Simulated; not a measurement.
Results of a calculation; reference values are marked as such.
The mean radii <r> (bohr) of the occupied orbitals of an atom or ion are listed with their occupations. Level of theory: scalar-relativistic Kohn-Sham, PBE, spin-polarised, spherical densities, finite nucleus; Fermi nuclear charge, rms radius of each element as measured or else 0.836 A^(1/3) + 0.57 fm (a radial shooting solver on a logarithmic mesh with Libxc functionals).

orbital  occ.      <r>
1s up       1  0.01323
1s down     1  0.01323
2s up       1  0.05549
2s down     1  0.05549
2p up       3  0.05199
2p down     3  0.05199
3s up       1   0.1432
3s down     1   0.1432
3p up       3   0.1479
3p down     3   0.1479
3d up       5   0.1346
3d down     5   0.1346
4s up       1   0.3090
4s down     1   0.3090
4p up       3   0.3335
4p down     3   0.3335
4d up       5   0.3453
4d down     5   0.3452
4f up       7   0.3386
4f down     7   0.3384
5s up       1   0.6306
5s down     1   0.6300
5p up       3   0.7020
5p down     3   0.7010
5d up       5   0.7909
5d down     4   0.7895
6s up       1    1.183

Name the element and its charge. Open shells, if any, are filled with parallel spins first.

Answer. Z = 94, plutonium, charge +16: Pu16+ in [Xe] 4f14 5d9 6s1. The 1s radius gives Z: for a bare nucleus <r> = (2 gamma + 1)/(2Z) with gamma = sqrt(1 - (Z/c)^2), 0.01306 bohr for Z = 94, and screening makes it slightly larger (0.01323 here). The occupations add up to 78, and the charge is Z minus that.

Cost: the calculation behind this took 0.4 s (wall time) on one thread (processor not recorded).
